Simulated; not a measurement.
Results of a calculation; reference values are marked as such.
Task: The mean radii <r> (bohr) of the occupied orbitals of an atom or ion are listed with their occupations. Code: a radial shooting solver on a logarithmic mesh with Libxc functionals. Model: scalar-relativistic Kohn-Sham, PBE, spin-polarised, spherical densities, point nucleus.

| orbital | occ. | <r> |
|---|---|---|
| 1s | 2 | 0.01455 |
| 2s | 2 | 0.06116 |
| 2p | 6 | 0.05640 |
| 3s | 2 | 0.1578 |
| 3p | 6 | 0.1611 |
| 3d | 10 | 0.1463 |
| 4s | 2 | 0.3438 |
| 4p | 6 | 0.3687 |
| 4d | 10 | 0.3842 |
| 4f | 14 | 0.3877 |
| 5s | 2 | 0.7314 |
| 5p | 6 | 0.8256 |
| 5d | 10 | 0.9957 |
| 6s | 2 | 1.674 |
| 6p | 6 | 2.096 |
| 7s | 2 | 4.738 |

Name the element and its charge. Open shells, if any, are filled with parallel spins first.

Result: Z = 88, radium, charge 0: Ra in [Rn] 7s2. The 1s radius gives Z: for a bare nucleus <r> = (2 gamma + 1)/(2Z) with gamma = sqrt(1 - (Z/c)^2), 0.01439 bohr for Z = 88, and screening makes it slightly larger (0.01455 here). The occupations add up to 88, and the charge is Z minus that.

Time and hardware: the calculation behind this took 3.9 s (wall time) on one thread (processor not recorded).
